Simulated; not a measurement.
Reactions of C₅H₉N, SMILES `CCC(C)C#N`.

Program: an electronic-structure code. Geometries: PBE0-D4/def2-TZVP. ΔE: electronic, gas phase. CBS: MP2 limit from def2 TZ/QZ plus the TZ coupled-cluster correction, frozen cores. This one scheme is used for every species. Functionals use def2-TZVPP. Triplets are unrestricted, without spin–orbit coupling. For Br outer-core shells are correlated without core-valence functions, which leaves a few kJ/mol of doubt a bond. Scalar relativity is left out up to krypton. One conformer a species, not always the lowest.

```tsv
reaction	PBE-D4 (kJ/mol)	ωB97M-V (kJ/mol)
`CCC(C)C#N` + H₂ → `CC(C)C#N` + CH₄	-65	-67
`CCC(C)C#N` + H₂ → `CCC#N` + ethane	-54	-54
`CCC(C)C#N` + H₂ → `CCCC#N` + CH₄	-64	-64
`CCC(C)C#N` → `CCCCC#N`	3	4
`CCC(C)C#N` + `O=CO` → `N#COC=O` + `CCCC`	113	125
`CCC(C)C#N` → `CCCC#N` + `[CH2]` (triplet)	444	443
`CCC(C)C#N` + H₂O → `CC(O)C#N` + ethane	48	52
`CCC(C)C#N` → `[C-]#[N+]C(C)(C)C`	82	69
`CCC(C)C#N` + `O[SiH](O)Br` → `CO[SiH](O)Br` + `CCCC#N`	55	57
`CCC(C)C#N` + `N[SiH2]N` → `CN[SiH2]N` + `CC(C)C#N`	39	43
```

Question: Give the CCSD(T)/CBS values in the same order. (Estimate.)

Answer: The calculation gave: -65, -51, -61, 5, 129, 442, 62, 75, 61, 45 kJ/mol.

Largest T1 diagnostic: 0.017, for `N#COC=O`.

Wall-clock times of runs on species here: PBE0-D4/def2-TZVP vibrational analysis (18 runs), 0.15 s to 4.7 min each. They ran on 2 to 4 threads of various AMD EPYC, Arm Neoverse and Intel Xeon processors (where recorded), plus one NVIDIA H100 GPU for 3 of the runs. Some shared hosts and GPUs; development build.
